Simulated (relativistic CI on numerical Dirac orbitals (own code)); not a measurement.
## Radial parameters of Bh XXXI

Method of calculation: Dirac-Coulomb-Breit CI, KLI orbitals optimised for each configuration, model QED, unscaled Slater integrals (own radial code, finite nucleus).

Slater integrals F^k, G^k are unscaled and averaged over j, outside the closed core [Kr] 4d10 4f14; ζ comes from projecting the Hamiltonian with its Breit term on Σ l·s of the shell.

- 5s²5p⁶5d⁹: ζ(5d) = 88506 cm⁻¹; <r>(5d) = 0.5874, <r^2>(5d) = 0.3881 (bohr units).
- 5s²5p⁶5d⁸5f: F^2(5d,5d) = 177020, F^4(5d,5d) = 122510, ζ(5d) = 88739, F^2(5d,5f) = 167560, F^4(5d,5f) = 114660, G^1(5d,5f) = 207190, G^3(5d,5f) = 133430, G^5(5d,5f) = 97699, ζ(5f) = 15211 cm⁻¹; <r>(5d) = 0.5871, <r^2>(5d) = 0.3878, <r>(5f) = 0.6318, <r^2>(5f) = 0.4525 (bohr units).
- 5s²5p⁵5d¹⁰: ζ(5p) = 918280 cm⁻¹; <r>(5p) = 0.5342, <r^2>(5p) = 0.3205 (bohr units).

Q: Give the Racah parameters of the d shell in 5s²5p⁶5d⁸5f.

A: B = F²/49 − 5F⁴/441 = 2224 cm⁻¹ and C = 35F⁴/441 = 9723 cm⁻¹.

Averages of the first 10 configurations, taken without configuration mixing, which lowers the lowest level and can move excited configurations by several eV; other configurations of the list can lie among them:

| Configuration | Parity | States | Average energy above the lowest level (eV) |
| --- | --- | --- | --- |
| 5s²5p⁶5d⁹ | even | 10 | 12.5 |
| 5s²5p⁶5d⁸5f | odd | 630 | 210.2 |
| 5s²5p⁵5d¹⁰ | odd | 6 | 246.8 |
| 5s²5p⁶5d⁸6s | even | 90 | 226.2 |
| 5s²5p⁶5d⁸5g | even | 810 | 399.3 |
| 5s²5p⁵5d⁹5f | even | 840 | 442.8 |
| 5s5p⁶5d¹⁰ | even | 2 | 464.6 |
| 5s²5p⁶5d⁸6p | odd | 270 | 316.8 |
| 5s²5p⁶5d⁷5f6s | odd | 3360 | 425.3 |
| 5s²5p⁵5d⁹5g | odd | 1080 | 632.3 |

Time and hardware: the run behind this took 4.4 s of wall time on one thread of Arm Neoverse N1. The host was shared with other jobs, which can slow a run.
